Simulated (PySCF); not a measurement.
**ORD: SMILES C#C[Si@H]1[SiH2][SiH2][Si@@H]1F, C2H7FSi4**

Geometry:
```csv
atom,x (Å),y (Å),z (Å)
C1,3.003,-0.129,1.734
C2,2.263,-0.014,0.792
Si3,1.083,0.127,-0.627
Si4,-0.521,-1.626,-0.631
Si5,-2.203,-0.091,-0.003
Si6,-0.649,1.669,-0.164
F7,-0.947,2.511,-1.533
H8,3.657,-0.226,2.553
H9,1.981,0.328,-1.778
H10,-0.709,-2.290,-1.930
H11,-0.266,-2.747,0.284
H12,-3.409,-0.022,-0.838
H13,-2.739,-0.283,1.353
H14,-0.546,2.794,0.765
```

Computed, not measured: TDDFT wB97X-D/aug-cc-pVDZ circular dichroism and optical rotation, one conformer, gas phase (PySCF 2.14.0). Geometry: GFN2-xTB.

Stereocentres: Si3 S, Si6 S.

**Question.** What is the specific rotation at 633, 589.3, 546, 436, 405, 365, 355 nm?

**Answer.** [α] in deg dm⁻¹ (g/mL)⁻¹:
```
λ (nm)  origin-invariant length gauge  modified velocity gauge  length gauge (centre of mass)  isotropic polarisability (au)
   633                          -25.5                    -28.8                          -23.6                          144.0
 589.3                          -33.4                    -37.4                          -31.1                          145.0
   546                          -45.3                    -50.4                          -42.6                          146.2
   436                         -134.9                   -146.8                         -130.3                          151.4
   405                         -212.4                   -229.6                         -206.9                          153.8
   365                         -473.8                   -506.3                         -466.6                          158.3
   355                         -619.2                   -659.6                         -611.5                          159.8
```

The shortest wavelength is close to the first absorption, where this undamped response comes out too large.

**Question.** And for the mirror image at 589.3 nm?

**Answer.** +33.4 deg dm⁻¹ (g/mL)⁻¹ (origin-invariant length gauge): the same size and the opposite sign.

**Question.** What is the molar rotation [Φ] = [α]·M/100 of the geometry above at 589.3 nm?

**Answer.** With M = 162.42 g/mol, -54.2 deg cm² dmol⁻¹ (origin-invariant length gauge).

The first excitation lies at 4.08 eV (304 nm) with R = -7.3 × 10⁻⁴⁰ esu² cm² (velocity form).

Run time: the PySCF run behind this (14 atoms in its input) took 2.1 min (wall time) on one thread of Arm Neoverse V1, with a peak memory of 1.1 GiB. The host was shared with other jobs.
